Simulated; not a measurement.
System: Ga2, net charge 0, triplet state. 
Coordinates optimised at B3LYP-D3(BJ)/def2-TZVP:
SMILES: [Ga][Ga]
```xyz
2

Ga     0.0000     0.0000    -1.3696
Ga     0.0000     0.0000     1.3696
```
Charge 0, spin multiplicity 3.

Quantity: vertical ionisation energy (to the doublet state of charge +1; each state is the SCF solution reached for its spin), in eV. Correlated levels leave the core frozen; radicals and triplets are spin-unrestricted; no spin-orbit term is included. The frozen core is the preceding noble-gas configuration, with the filled d and f shells of earlier blocks. No relativistic terms. Basis-set limits of correlation are two-point, X^-3; Hartree-Fock from the larger set.

```tsv
level	program	vertical ionisation energy (eV)
PBE/def2-TZVPD	unnamed code	6.20
r2SCAN/def2-TZVPD	unnamed code	[?]
CAM-B3LYP/def2-TZVPD	unnamed code	6.04
CCSD/aug-cc-pVQZ	unnamed code	6.00
CCSD/CBS(aug-cc-pVTZ,aug-cc-pVQZ)	unnamed code	6.01
CCSD(T)/aug-cc-pVDZ	unnamed code	5.97
CCSD(T)/def2-TZVPPD	unnamed code	6.04
CCSD(T)/aug-cc-pVQZ	unnamed code	6.08
CCSD(T)/def2-QZVPPD	unnamed code	[?]
CCSD(T)/CBS(aug-cc-pVTZ,aug-cc-pVQZ)	unnamed code	[?]
```

### Question
Complete the blanks.

### Answer

- r2SCAN/def2-TZVPD, vertical ionisation energy (eV): 6.33
- CCSD(T)/def2-QZVPPD, vertical ionisation energy (eV): 6.07
- CCSD(T)/CBS(aug-cc-pVTZ,aug-cc-pVQZ), vertical ionisation energy (eV): 6.09
